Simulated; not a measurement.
Reactions of CH$_{4}$ClFSSi (`FCS[SiH2]Cl`).

Isolated molecules relaxed with PBE0-D4/def2-TZVP; ΔE leaves out vibrations. CCSD(T)/CBS adds triple-zeta CCSD(T) − MP2 to the extrapolated MP2 energy (def2 sets, frozen cores). This one scheme is used for every species. def2 core potentials past Kr. For Sn outer-core shells are correlated without core-valence functions, which leaves a few kJ/mol of doubt a bond. Each species was taken in one conformer, which may not be the lowest.

**Question.** Order these by ΔE at CCSD(T)/CBS, lowest first. (Best estimate.)
A. `FCS[SiH2]Cl` + `N[SiH2][SiH3]` → `N[SiH2][SiH2]Cl` + `FCS[SiH3]`
B. `FCS[SiH2]Cl` + H–F → `F[SiH2]Cl` + `FCS`
C. `FCS[SiH2]Cl` → `CS[SiH](F)Cl`
D. `FCS[SiH2]Cl` + `O[SiH2]F` → `O[SiH](F)[SiH2]Cl` + `FCS`
E. `FCS[SiH2]Cl` + `[CH3][AlH][SnH3]` → `[CH3][AlH][SiH2]Cl` + `FC[S][SnH3]`
F. `FCS[SiH2]Cl` + `[CH3][AlH][CH2][SiH2]F` → `F[SiH2]C[SiH2]Cl` + `[CH3][AlH][S]CF`
G. `FCS[SiH2]Cl` + `C=N[SiH2]C` → `C[SiH2]SCF` + `C=N[SiH2]Cl`
H. `FCS[SiH2]Cl` + `FCC(F)CF` → `FC[C@@H](F)[C@H](F)CF` + `S[SiH2]Cl`

**Answer.** C (-233.2 kJ/mol), B (-77.8 kJ/mol), F (-51.8 kJ/mol), H (-23.9 kJ/mol), G (-13.8 kJ/mol), A (+6.5 kJ/mol), E (+43.8 kJ/mol), D (+73.2 kJ/mol).

Largest T1 diagnostic: 0.013, for `[CH3][AlH][SnH3]`.

Wall-clock times of runs on species here: PBE0-D4/def2-TZVP vibrational analysis (15 runs), 1.2 s to 5.8 min each. They ran on 2 to 4 threads of various AMD EPYC and Arm Neoverse processors (where recorded). Some shared hosts; development build.
